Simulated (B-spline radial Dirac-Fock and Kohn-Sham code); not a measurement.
The computed values come from a radial finite-basis atomic code: multi-electron Dirac-Fock with separately optimised hole states, Breit and Lamb-shift corrections added in first order. Free atoms and ions in their tabulated ground configurations, energies from the vacuum level.

Task: Order these levels by binding energy, lowest first.
A. Rn⁵⁺ 3s
B. Cm⁺ 3d3/2
C. Bk 3d5/2
D. Rn³⁺ 3p3/2
E. V³⁺ 1s
F. Cs⁵⁺ 2p1/2

Result: D (3576.8 eV), C (4133.4 eV), B (4244.5 eV), A (4549.7 eV), F (5428.9 eV), E (5515.6 eV).
